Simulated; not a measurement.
Es4+, configuration [Rn] 5f9 (the NIST ground configuration).

Calculated with a radial shooting solver on a logarithmic mesh with Libxc functionals: Dirac Kohn-Sham, BLYP, spin-unpolarised, spherical densities, point nucleus; open shells are shared between the two j in proportion to 2j + 1; speed of light set to 13703.6 atomic units (100 times the physical value, a model run).

Energy parts (eV):
| part | energy |
|---|---|
| total | -831234.34 |
| kinetic | 831120.05 |
| electron-nucleus | -1968041.69 |
| Hartree | 319039.12 |
| exchange-correlation | -13351.83 |

Orbitals (lengths in bohr, moments of r in powers of bohr):
orbital     occ.  eigenvalue (eV)   <1/r>  small-component weight
1s1/2          2        -117043.5   98.44                1.29e-05
2s1/2          2        -20641.68   23.42                2.92e-06
2p1/2          2        -20023.54   23.47                2.93e-06
2p3/2          4        -20023.17   23.47                2.93e-06
3s1/2          2        -5359.948   9.283                1.03e-06
3p1/2          2        -5052.444   9.253                1.03e-06
3p3/2          4        -5052.359   9.253                1.02e-06
3d3/2          4        -4477.474   9.213                1.02e-06
3d5/2          6        -4477.450   9.213                1.02e-06
4s1/2          2        -1435.421   4.267                3.80e-07
4p1/2          2        -1289.660   4.196                3.70e-07
4p3/2          4        -1289.637   4.195                3.70e-07
4d3/2          4        -1016.748   4.056                3.51e-07
4d5/2          6        -1016.742   4.056                3.51e-07
4f5/2          6        -635.5719   3.847                3.19e-07
4f7/2          8        -635.5701   3.847                3.19e-07
5s1/2          2        -348.6419   2.032                1.29e-07
5p1/2          2        -289.3517   1.945                1.20e-07
5p3/2          4        -289.3459   1.945                1.20e-07
5d3/2          4        -184.0314   1.751                9.97e-08
5d5/2          6        -184.0301   1.751                9.97e-08
6s1/2          2         -79.9280  0.8791                3.03e-08
6p1/2          2         -62.4936  0.7917                2.48e-08
6p3/2          4         -62.4926  0.7917                2.48e-08
5f5/2    3.85714         -59.1118   1.324                6.01e-08
5f7/2    5.14286         -59.1116   1.324                6.01e-08

The highest occupied level is 5f7/2 at -59.112 eV. The density falls to 0.001 e/bohr^3 at r = 3.28 bohr.

Time and hardware: the calculation behind this needed 0.2 s (wall time) on one thread (processor not recorded).
